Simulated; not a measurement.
Gas-phase electronic energies from the program, PBE0-D4/def2-TZVP geometries. CCSD(T)/CBS adds triple-zeta CCSD(T) − MP2 to the extrapolated MP2 energy (def2 sets, frozen cores). DFT in def2-TZVPP. One conformer a species, not always the lowest.

`N[SiH](N)N[SiH3]` + `OC(F)[SiH3]` → `FC([SiH3])O[SiH3]` + `N[SiH](N)N`  (ligand exchange at the Si–N bond)

**Question.** Is it downhill or uphill in electronic energy at CCSD(T)/CBS, and by how much? (An estimate is asked.)

**Answer.** The calculation gave: Downhill: ΔE = -0.27 eV.

**Question.** What do these levels give: r2SCAN-D4, PBE, PBE0, SCS-MP2/def2-TZVPP, MP2/def2-QZVPP, MP2/CBS(def2)? (An estimate is asked.)

**Answer.** Computed: r2SCAN-D4 -0.27, PBE -0.24, PBE0 -0.24, SCS-MP2/def2-TZVPP -0.29, MP2/def2-QZVPP -0.28, MP2/CBS(def2) -0.28 eV.

Largest T1 diagnostic among the species: 0.012.

The D4 term adds +0.04 eV with B3LYP and +0.02 eV with PBE0; it sums over pairs of atoms, weighted by their polarisabilities, and B3LYP, whose exchange is more repulsive, gets the larger term. In def2-TZVPP, CCSD(T) changes the Hartree–Fock value by +0.09 eV (the triples alone add +0.01 eV) and MP2 changes it by +0.09 eV.

B3LYP here is the variant with VWN-RPA as its local correlation; programs differ in this.

Wall times of runs on species here (9 to 14 atoms): PBE0-D4/def2-TZVPP single point (4 runs), 2.2 to 4.7 s each; MP2/def2-QZVPP single point (4 runs), 16 to 47 s each; PBE0-D4/def2-TZVP relaxation (4 runs), 18 to 47 s each; CCSD(T)/def2-TZVPP single point (4 runs), 83 s to 17 min each. They ran on 2 to 4 threads of Arm Neoverse V1. The hosts were shared with other jobs. The program was a development build.
